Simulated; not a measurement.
A set of 12 reactions (hydrogenolysis), with CCSD(T)/CBS values in kJ/mol:

```csv
reaction,ΔE
`S[SiH2][SnH3]` + H₂ → `[SiH3]S` + `[SnH4]`,12.7
`C[Si](O)(O)F` + H₂ → `C[SiH](O)F` + H₂O,101.8
`C[S][AlH][CH2]F` + H₂ → `F[CH2][AlH2]` + CH₃SH,100.3
`CS[CH2][ZnH]` + H₂ → `[ZnH2]` + `CSC`,-31.6
`BOCO` + H₂ → `BOC` + H₂O,-76.9
`CCC(O)=S` + H₂ → `OC=S` + `CC`,-35.5
`[SiH3][SiH]1BC1` + H₂ → `B1C[SiH2]1` + SiH₄,-8.0
`CC(F)OCO` + H₂ → `CCF` + `OCO`,-46.9
`[OH][Ge]([F])([Cl])[GeH3]` + H₂ → `[OH][GeH]([F])[GeH3]` + HCl,70.1
`CC/C=[CH]/[AlH2]` + H₂ → `C=CCC` + `[AlH3]`,-3.1
`O[SiH]1CN1` + H₂ → `C1N[SiH2]1` + H₂O,85.2
`[F][Ge]([F])([Cl])[SeH]` + H₂ → `[F][GeH]([F])[SeH]` + HCl,50.0
```

Isolated molecules relaxed with PBE0-D4/def2-TZVP; ΔE leaves out vibrations. CCSD(T)/CBS adds triple-zeta CCSD(T) − MP2 to the extrapolated MP2 energy (def2 sets, frozen cores). This one scheme is used for every species. Functionals use def2-TZVPP. B3LYP here is the variant with VWN-RPA as its local correlation; programs differ in this. def2 core potentials past Kr. For Ge, Se, Sn outer-core shells are correlated without core-valence functions, which leaves a few kJ/mol of doubt a bond. Scalar relativity is left out up to krypton. One conformer a species, not always the lowest.

(1) Give the mean, mean absolute and largest difference (level minus CCSD(T)/CBS, kJ/mol) for: PBE-D4, B3LYP-D4, ωB97X-V, B2PLYP, PBE, PBE0, SCS-MP2/def2-TZVPP, CCSD/def2-TZVPP, CCSD(T)/def2-TZVPP, HF/def2-QZVPP, MP2/def2-QZVPP, HF/CBS(def2), MP2/CBS(def2), CCSD/CBS(def2). (Best estimate.)

The largest T1 diagnostic in the set is 0.018, for `OC=S` (customary mark 0.02).

CCSD(T)/CBS is a level of theory with its own doubt, and the functionals carry their triple-zeta basis error, so these figures describe this set and don't rank the functionals.

Answers

(1) The program gave:
```tsv
level	mean	mean absolute	largest
PBE-D4	3.1	4.8	13.1
B3LYP-D4	-0.4	3.5	-7.9
ωB97X-V	-1.6	4.7	-11.0
B2PLYP	-4.2	5.2	-12.2
PBE	-2.4	4.6	-9.0
PBE0	-5.1	5.9	-11.9
SCS-MP2/def2-TZVPP	-2.0	4.1	-11.9
CCSD/def2-TZVPP	-6.5	6.6	-15.3
CCSD(T)/def2-TZVPP	-1.8	3.0	-10.1
HF/def2-QZVPP	-19.5	19.5	-41.0
MP2/def2-QZVPP	4.8	4.8	8.1
HF/CBS(def2)	-19.5	19.5	-40.9
MP2/CBS(def2)	5.6	5.8	9.7
CCSD/CBS(def2)	-4.7	4.7	-6.8
```

Wall-clock times of runs on species here (2 to 14 atoms): PBE-D4/def2-TZVPP single point (34 runs), 0.1 to 7.5 s each on 2 to 4 threads, plus one NVIDIA H100 GPU for one of the runs; CCSD(T)/def2-QZVPP single point (11 runs), 0.15 s to 4.8 min each on 2 to 4 threads, plus one NVIDIA H100 GPU for 3 of the runs; PBE0-D4/def2-TZVP relaxation (34 runs), 0.15 s to 2.6 min each on 2 to 4 threads, plus one NVIDIA H100 GPU for 3 of the runs; PBE0-D4/def2-TZVP vibrational analysis (29 runs), 0.15 s to 2.8 min each on 2 to 4 threads, plus one NVIDIA H100 GPU for 2 of the runs. They ran on various AMD EPYC, Arm Neoverse and Intel Xeon processors (where recorded). Some hosts and some GPUs were shared, and the program was a development build.
